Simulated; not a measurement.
Two isomers of CH7GeNSi: A = `N[CH]1[SiH2][GeH2]1`, B = `[GeH3][SiH]1CN1`.

Program: an electronic-structure code. Geometries: PBE0-D4/def2-TZVP. ΔE: electronic, gas phase. CCSD(T)/CBS adds triple-zeta CCSD(T) − MP2 to the extrapolated MP2 energy (def2 sets, frozen cores). Functionals use def2-TZVPP. B3LYP here is the variant with VWN-RPA as its local correlation; programs differ in this. For Ge outer-core shells are correlated without core-valence functions, which leaves a few kJ/mol of doubt a bond. Scalar relativity is left out up to krypton. One conformer a species, not always the lowest.

A:

```xyz
11

N     0.7330   -0.4708   -1.3992
C    -0.2335   -0.5100   -0.3277
Si    0.4797   -0.2392    1.4115
Ge   -0.8163    1.3122    0.3223
H     0.2972   -0.2924   -2.2948
H     1.2552   -1.3357   -1.4669
H    -1.0551   -1.2312   -0.3948
H    -0.0939   -1.0587    2.5071
H     1.9517   -0.0999    1.4912
H    -0.2071    2.4687   -0.4669
H    -2.3110    1.4571    0.6181
```

B:

Z-matrix (Å, degrees):
```
Ge
Si 1 2.365
H 1 1.538 2 110.3
H 1 1.535 2 109.3 3 -119.9
H 1 1.538 2 110.9 3 119.9
C 2 1.838 1 124.5 3 104.2
N 2 1.737 1 115.8 3 160.8
H 2 1.487 1 116.2 3 -52.8
H 6 1.089 2 117.0 1 -155.8
H 6 1.087 2 123.3 1 -6.0
H 7 1.010 2 123.2 1 138.0
```

**Question.** Which is lower in electronic energy at CCSD(T)/CBS, and by how much? (Best estimate.)

**Answer.** The program gave: B, by 12.9 kcal/mol.

**Question.** Give E(B) − E(A) in kcal/mol with ωB97M-V, PBE-D4, MP2/def2-TZVPP, B3LYP, B2PLYP, r2SCAN-D4, HF/def2-TZVPP. (An estimate is asked.)

**Answer.** The calculation gave: ωB97M-V -14.3, PBE-D4 -13.4, MP2/def2-TZVPP -13.7, B3LYP -15.1, B2PLYP -14.7, r2SCAN-D4 -14.7, HF/def2-TZVPP -16.3. None reverses the order clearly.

Largest T1 diagnostic: 0.013.

The D4 term adds +0.7 kcal/mol with B3LYP and +0.4 kcal/mol with PBE0; it sums over pairs of atoms, weighted by their polarisabilities, and B3LYP, whose exchange is more repulsive, gets the larger term. In def2-TZVPP, CCSD(T) changes the Hartree–Fock value by +2.6 kcal/mol (the triples alone add +0.3 kcal/mol) and MP2 changes it by +2.6 kcal/mol.

Wall-clock times of runs on species here (11 atoms): PBE-D4/def2-TZVPP single point (2 runs), 1.1 to 2.8 s each; PBE0-D4/def2-TZVPP single point (2 runs), 1.3 to 3.6 s each; r2SCAN-D4/def2-TZVPP single point (2 runs), 1.8 to 5.5 s each; wB97M-V/def2-TZVPP single point (2 runs), 4.4 to 13 s each; PBE0-D4/def2-TZVP relaxation (2 runs), 13 to 56 s each; CCSD(T)/def2-TZVPP single point (2 runs), 47 s to 3 min each. They ran on 4 threads of AMD EPYC 9R45 or Arm Neoverse V1. The hosts were shared, so the times are rough. The program was a development build.
